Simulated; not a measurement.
A set of 12 reactions (substitution), with CCSD(T)/CBS values in kJ/mol:

```csv
reaction,ΔE
`CN(C)C` + `[OH][SnH2][Br]` → `C[O][SnH2][Br]` + `CNC`,40.7
`S=CCCS` + `O=CO` → `O=COCS` + `CC=S`,41.8
`CCCC(O)CCC` + `N=C[SeH]` → `CC[Se]C=N` + `CCCC(C)O`,-13.7
`C[As](C)[SiH3]` + `O[Si](O)(Cl)Cl` → `CO[Si](O)(Cl)Cl` + `C[AsH][SiH3]`,67.4
`C[As](C)[SiH3]` + `[SH][Zn][Cl]` → `C[S][Zn][Cl]` + `C[AsH][SiH3]`,40.7
`C[CH]1[CH2][GeH2]1` + `OC1(F)C=C1` → `COC1(F)C=C1` + `[CH2]1[CH2][GeH2]1`,47.9
`CC(=O)CC=O` + `OB(F)F` → `CC(=O)OB(F)F` + `CC=O`,-8.0
`NCNCO` + `CNC` → `CN(C)CO` + `NCN`,-5.1
`CC(N)(O)C=S` + H₂S → `S=CS` + `CC(N)O`,7.8
`[Li-]1[O]C=CC=[O+]1` + `[OH][Ga]([Cl])[Cl]` → `[Cl][Ga-]1([Cl])[O]C=CC=[O+]1` + `[Li][OH]`,43.7
`C#CCCN` + H₂S → `C#CCCS` + NH₃,-27.3
`FC(F)(F)C(F)(F)F` + HBr → `FC(F)(F)C(F)(F)Br` + H–F,26.5
```

Computed with an electronic-structure code on PBE0-D4/def2-TZVP structures; ΔE is electronic, products minus reactants. CBS: MP2 limit from def2 TZ/QZ plus the TZ coupled-cluster correction, frozen cores. This one scheme is used for every species. Functionals use def2-TZVPP. B3LYP here is the variant with VWN-RPA as its local correlation; programs differ in this. Elements past krypton have def2 core potentials. For As, Br, Ga, Ge, Li, Se, Sn outer-core shells are correlated without core-valence functions, which leaves a few kJ/mol of doubt a bond. Scalar relativity is left out up to krypton. One conformer a species, not always the lowest.

Q: Give the mean, mean absolute and largest difference (level minus CCSD(T)/CBS, kJ/mol) for: PBE-D4, r2SCAN-D4, PBE0-D4, B3LYP-D4, ωB97X-V, B2PLYP, r2SCAN, PBE0, B3LYP, CCSD/def2-TZVPP, CCSD(T)/def2-TZVPP, MP2/def2-QZVPP, HF/CBS(def2), MP2/CBS(def2). (Best estimate.)

A: The calculation gave: 
| level | mean | mean absolute | largest |
| --- | --- | --- | --- |
| PBE-D4 | -2.1 | 5.2 | -16.2 |
| r2SCAN-D4 | -1.8 | 5.5 | -13.1 |
| PBE0-D4 | -0.1 | 4.1 | 9.6 |
| B3LYP-D4 | -2.8 | 6.3 | -12.1 |
| ωB97X-V | -0.3 | 5.9 | 14.5 |
| B2PLYP | -1.4 | 6.3 | -12.1 |
| r2SCAN | -1.9 | 6.4 | -15.0 |
| PBE0 | 0.0 | 6.6 | 18.3 |
| B3LYP | -2.5 | 11.0 | 21.6 |
| CCSD/def2-TZVPP | 1.8 | 3.9 | 13.8 |
| CCSD(T)/def2-TZVPP | 1.2 | 2.6 | 8.7 |
| MP2/def2-QZVPP | 0.8 | 4.0 | 7.9 |
| HF/CBS(def2) | -0.3 | 13.8 | 42.8 |
| MP2/CBS(def2) | 0.4 | 4.9 | -10.1 |

The largest T1 diagnostic in the set is 0.018, for `[Li-]1[O]C=CC=[O+]1` (customary mark 0.02).

CCSD(T)/CBS is a level of theory with its own doubt, and the functionals carry their triple-zeta basis error, so these figures describe this set and don't rank the functionals.

Wall times of runs on species here (2 to 24 atoms): PBE-D4/def2-TZVPP single point (44 runs), 0.2 to 5 s each on 2 to 4 threads, plus one NVIDIA H100 GPU for 5 of the runs; r2SCAN-D4/def2-TZVPP single point (44 runs), 0.45 to 10 s each on 2 to 4 threads, plus one NVIDIA H100 GPU for 5 of the runs; MP2/def2-QZVPP single point (33 runs), 2.8 to 44 s each on 2 to 4 threads, plus one NVIDIA H100 GPU for 7 of the runs; PBE0-D4/def2-TZVP vibrational analysis (34 runs), 1.2 s to 3.9 min each on 2 to 4 threads, plus one NVIDIA H100 GPU for 3 of the runs. They ran on various AMD EPYC, Arm Neoverse and Intel Xeon processors (where recorded). Some hosts and some GPUs were shared, so the times are rough. The program was a development build.
